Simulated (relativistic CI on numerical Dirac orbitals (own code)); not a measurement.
**Electric-dipole transitions in Cf⁹¹⁺**

These numbers are calculated, not measured: Dirac-Coulomb-Breit CI, KLI orbitals optimised for each configuration, QED by a radiative potential, unscaled Slater integrals (own radial code, finite nucleus).

Configurations in the expansion (outside the closed core 1s2): 2s2 2p3, 2s 2p4, 2p5, 2s2 2p2 3s, 2s2 2p2 3p, 2p4 3s, 2s2 2p2 3d, 2p4 3p, 2p4 3d, 2s 2p3 3s, 2s 2p3 3p, 2s 2p3 3d, 2s2 2p2 4s, 2s2 2p2 4p, 2s2 2p2 4d, 2s2 2p2 4f. Levels of other configurations are missing.

| λ vac (Å) | Lower | Upper | A (s⁻¹) | log gf | S velocity/length |
| --- | --- | --- | --- | --- | --- |
| 0.5354 | 2s2 2p3 2D°_5/2 [3] | 2s2 2p2 4d 2F_7/2 [193] | 2.73e+15 | -0.03 | 0.99 |
| 0.5365 | 2s2 2p3 2P°_3/2 [1] | 2s2 2p2 4d 2D_5/2 [74] | 1.80e+15 | -0.33 | 0.99 |
| 0.5467 | 2s2 2p3 4S°_3/2 [2] | 2s2 2p2 3d 2D_3/2 [137] | 3.95e+15 | -0.15 | 0.99 |
| 0.5467 | 2s2 2p3 4S°_3/2 [2] | 2s2 2p2 3d 2F_5/2 [136] | 2.29e+15 | -0.21 | 1.00 |
| 0.5470 | 2s2 2p3 2P°_1/2 [4] | 2s2 2p2 3d 2D_3/2 [139] | 4.80e+15 | -0.07 | 0.99 |
| 0.5472 | 2s2 2p3 2D°_5/2 [3] | 2s2 2p2 3d 2F_5/2 [136] | 2.68e+15 | -0.14 | 0.99 |
| 0.5473 | 2s2 2p3 2D°_5/2 [3] | 2s2 2p2 3d 2F_7/2 [135] | 4.87e+15 | 0.24 | 1.00 |
| 0.5489 | 2s2 2p3 2P°_3/2 [1] | 2s2 2p2 3d 2P_1/2 [52] | 6.44e+15 | -0.24 | 0.99 |
| 0.5493 | 2s2 2p3 2P°_3/2 [1] | 2s2 2p2 3d 2D_3/2 [51] | 5.76e+15 | 0.02 | 0.99 |
| 0.5493 | 2s 2p4 4P_5/2 [5] | 2s 2p3 3d 4P°_3/2 [182] | 6.23e+15 | 0.05 | 0.98 |
| 0.5494 | 2s2 2p3 2P°_3/2 [1] | 2s2 2p2 3d 2D_5/2 [50] | 6.47e+15 | 0.24 | 1.00 |
| 0.5496 | 2s 2p4 4P_5/2 [5] | 2s 2p3 3d 4D°_5/2 [179] | 5.68e+15 | 0.19 | 0.99 |
| 0.5498 | 2s 2p4 4P_5/2 [5] | 2s 2p3 3d 4F°_7/2 [177] | 4.47e+15 | 0.21 | 0.99 |
| 0.5509 | 2s 2p4 4P_5/2 [5] | 2s 2p3 3d 4G°_7/2 [168] | 2.18e+15 | -0.10 | 0.99 |
| 0.5814 | 2s2 2p3 2D°_5/2 [3] | 2s 2p3 3p 2F_7/2 [104] | 1.83e+15 | -0.13 | 0.99 |
| 0.5821 | 2s2 2p3 2P°_3/2 [1] | 2s 2p3 3p 2D_5/2 [33] | 1.89e+15 | -0.24 | 0.99 |
| 0.7065 | 2s 2p4 4P_5/2 [5] | 2s 2p3 3d 2F°_7/2 [85] | 1.36e+15 | -0.09 | 0.99 |
| 0.7078 | 2s2 2p3 4S°_3/2 [2] | 2s 2p3 3p 4P_5/2 [63] | 1.70e+15 | -0.11 | 1.00 |
| 0.7082 | 2s2 2p3 2P°_3/2 [8] | 2s2 2p2 3d 2P_3/2 [170] | 6.63e+15 | 0.30 | 0.99 |
| 0.7083 | 2s2 2p3 2P°_3/2 [8] | 2s2 2p2 3d 2D_5/2 [169] | 5.72e+15 | 0.41 | 1.00 |
| 0.7087 | 2s2 2p3 4S°_3/2 [2] | 2s2 2p2 3d 2D_5/2 [60] | 3.53e+15 | 0.20 | 1.00 |
| 0.7089 | 2s2 2p3 2D°_5/2 [3] | 2s2 2p2 3d 2F_7/2 [61] | 7.51e+15 | 0.66 | 1.00 |
| 0.7092 | 2s2 2p3 4S°_3/2 [2] | 2s2 2p2 3d 2F_5/2 [58] | 2.27e+15 | 0.01 | 1.00 |
| 0.7095 | 2s2 2p3 2D°_5/2 [3] | 2s2 2p2 3d 2D_5/2 [60] | 1.41e+15 | -0.20 | 0.99 |
| 0.7096 | 2s2 2p3 4S°_3/2 [2] | 2s2 2p2 3d 2P_3/2 [54] | 1.75e+15 | -0.28 | 1.00 |
| 0.7099 | 2s2 2p3 2D°_5/2 [3] | 2s2 2p2 3d 2F_5/2 [58] | 1.85e+15 | -0.08 | 0.99 |
| 0.7111 | 2s2 2p3 2P°_3/2 [1] | 2s2 2p2 3d 2D_5/2 [19] | 4.78e+15 | 0.34 | 1.00 |
| 0.7111 | 2s 2p4 4P_5/2 [5] | 2s 2p3 3d 4D°_7/2 [82] | 6.45e+15 | 0.59 | 1.00 |
| 0.7113 | 2s 2p4 4P_5/2 [5] | 2s 2p3 3d 4D°_5/2 [81] | 3.62e+15 | 0.22 | 0.99 |
| 0.7116 | 2s2 2p3 2P°_1/2 [4] | 2s2 2p2 3d 2D_3/2 [66] | 3.13e+15 | -0.02 | 1.00 |
| 0.7117 | 2s2 2p3 2P°_1/2 [4] | 2s2 2p2 3d 2P_1/2 [65] | 4.75e+15 | -0.14 | 0.99 |
| 0.7121 | 2s 2p4 2S_1/2 [6] | 2s 2p3 3d 2P°_3/2 [87] | 3.21e+15 | -0.01 | 0.99 |
| 0.7124 | 2s 2p4 2P_3/2 [7] | 2s 2p3 3d 2D°_5/2 [86] | 6.80e+15 | 0.49 | 1.00 |
| 2.0029 | 2s2 2p2 3p 2F°_7/2 [42] | 2s2 2p2 4d 2G_9/2 [188] | 4.99e+14 | 0.48 | 1.00 |
| 2.0063 | 2s2 2p3 2D°_5/2 [3] | 2s 2p4 2D_3/2 [12] | 3.13e+14 | -0.12 | 0.99 |
| 2.0107 | 2s2 2p2 3p 2P°_3/2 [16] | 2s2 2p2 4d 2D_5/2 [74] | 5.08e+14 | 0.27 | 1.00 |
| 2.0154 | 2s2 2p3 2P°_3/2 [1] | 2s 2p4 2P_3/2 [7] | 3.81e+14 | -0.03 | 1.02 |
| 2.0243 | 2s2 2p2 3d 2D_3/2 [17] | 2s 2p3 3d 2F°_5/2 [77] | 7.36e+14 | 0.43 | 1.02 |
| 2.0325 | 2s2 2p2 3d 2D_5/2 [19] | 2s 2p3 3d 2F°_7/2 [85] | 3.24e+14 | 0.21 | 1.04 |
| 2.0349 | 2s 2p4 2P_3/2 [7] | 2p5 2P°_3/2 [13] | 3.72e+14 | -0.03 | 1.00 |
| 2.0413 | 2s2 2p2 3d 4F_5/2 [46] | 2s2 2p2 4f 4G°_7/2 [195] | 7.09e+14 | 0.55 | 0.99 |
| 2.0450 | 2s2 2p3 2D°_5/2 [3] | 2s 2p4 2D_5/2 [10] | 1.75e+14 | -0.18 | 1.01 |
| 2.0482 | 2s2 2p2 3d 2D_3/2 [17] | 2s2 2p2 4f 2F°_5/2 [75] | 5.07e+14 | 0.28 | 0.98 |
| 2.0495 | 2s2 2p2 3d 2D_5/2 [50] | 2s2 2p2 4f 2G°_7/2 [199] | 8.10e+14 | 0.61 | 1.00 |
| 2.1522 | 2s2 2p2 3d 2D_5/2 [19] | 2s2 2p2 4f 2F°_7/2 [79] | 9.25e+14 | 0.71 | 0.99 |

Terms are leading LS components. Brackets give the number of a level in order of energy, since labels repeat. The list gives strong lines, with weight on those to low levels, among the lowest 200 of 359 levels, so that lines to higher ones, which can be the strongest, are missing. Levels whose partners in the same complex of configurations lie outside the list can be far off, and so can their lines. Rates are taken at the computed energies, electric ones in the length gauge. A velocity-to-length ratio far from 1 marks an uncertain rate.

At this charge energies of transitions that change n are usually good to better than 1 %, and those within a shell (Δn = 0) to a few per cent.

LS names give the leading component of a level, which can be under half, so a name can repeat, a term be missing and a line seem to break the LS rules.

The run behind this took 0.91 s (wall time) on one thread (processor not recorded).
